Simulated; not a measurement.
Values are calculated unless marked as measured or tabulated.
Dy, configuration [Kr] 4d10 4f10 5s2 5p5.75 6s2 5d0.25 (fractional occupations, a model configuration). Level of theory: Dirac Kohn-Sham, SOGGA, spin-unpolarised, spherical densities, finite nucleus; open shells fill j = l - 1/2 first; Fermi nuclear charge, rms radius 5.2218 fm (a radial shooting solver on a logarithmic mesh with Libxc functionals).

Normalised radial functions P(r) = r R(r) (large component), r in bohr:

r,5s1/2,5p1/2,4f7/2
0.002621,0.0945,0.0106,0.0000
0.003051,0.1045,0.0129,0.0000
0.003581,0.1153,0.0159,0.0000
0.004168,0.1257,0.0195,0.0000
0.004892,0.1364,0.0241,0.0000
0.005695,0.1459,0.0296,0.0000
0.00663,0.1539,0.0364,0.0000
0.00778,0.1600,0.0452,0.0000
0.009057,0.1626,0.0554,0.0000
0.01054,0.1608,0.0676,0.0000
0.01237,0.1527,0.0829,0.0001
0.0144,0.1378,0.0999,0.0001
0.0169,0.1130,0.1203,0.0002
0.01968,0.0799,0.1417,0.0004
0.02291,0.0370,0.1641,0.0007
0.02688,-0.0178,0.1874,0.0013
0.0313,-0.0765,0.2069,0.0022
0.03673,-0.1407,0.2211,0.0038
0.04276,-0.1969,0.2245,0.0063
0.04978,-0.2393,0.2135,0.0105
0.05841,-0.2580,0.1815,0.0176
0.068,-0.2406,0.1282,0.0282
0.07917,-0.1819,0.0521,0.0443
0.0929,-0.0755,-0.0482,0.0699
0.1082,0.0576,-0.1517,0.1054
0.1269,0.2065,-0.2504,0.1580
0.1478,0.3218,-0.3116,0.2257
0.172,0.3736,-0.3178,0.3129
0.2019,0.3269,-0.2478,0.4259
0.235,0.1774,-0.1078,0.5504
0.2736,-0.0504,0.0827,0.6847
0.321,-0.3111,0.2910,0.8246
0.3737,-0.4970,0.4381,0.9417
0.4386,-0.5466,0.4814,1.0320
0.5106,-0.4166,0.3866,1.0743
0.5944,-0.1315,0.1671,1.0694
0.6975,0.2616,-0.1508,1.0165
0.812,0.6271,-0.4681,0.9303
0.9529,0.9098,-0.7458,0.8150
1.109,1.0300,-0.9078,0.6948
1.291,1.0009,-0.9512,0.5740
1.516,0.8462,-0.8797,0.4542
1.764,0.6388,-0.7337,0.3526
2.054,0.4288,-0.5536,0.2657
2.41,0.2471,-0.3692,0.1913
2.806,0.1283,-0.2261,0.1364
3.293,0.0555,-0.1202,0.0934
3.834,0.0214,-0.0584,0.0636
4.463,0.0069,-0.0247,0.0419
5.237,0.0017,-0.0084,0.0255
6.097,0.0003,-0.0025,0.0150
7.098,0.0001,-0.0006,0.0083
8.329,0.0000,-0.0001,0.0041
9.697,0.0000,0.0000,0.0019
11.38,0.0000,0.0000,0.0007
13.25,0.0000,0.0000,0.0003

5s1/2: eigenvalue -49.499 eV, 4 radial nodes at r = 0.0256, 0.102, 0.265, 0.629 bohr, <r> = 1.30 bohr, 90 % of the charge inside 1.88 bohr. 5p1/2: eigenvalue -29.304 eV, 3 radial nodes at r = 0.0863, 0.257, 0.649 bohr, <r> = 1.47 bohr, 90 % of the charge inside 2.16 bohr. 4f7/2: eigenvalue -3.331 eV, 0 radial nodes, <r> = 0.888 bohr, 90 % of the charge inside 1.56 bohr.

The calculation behind this needed 0.25 s of wall time on one thread (processor not recorded).
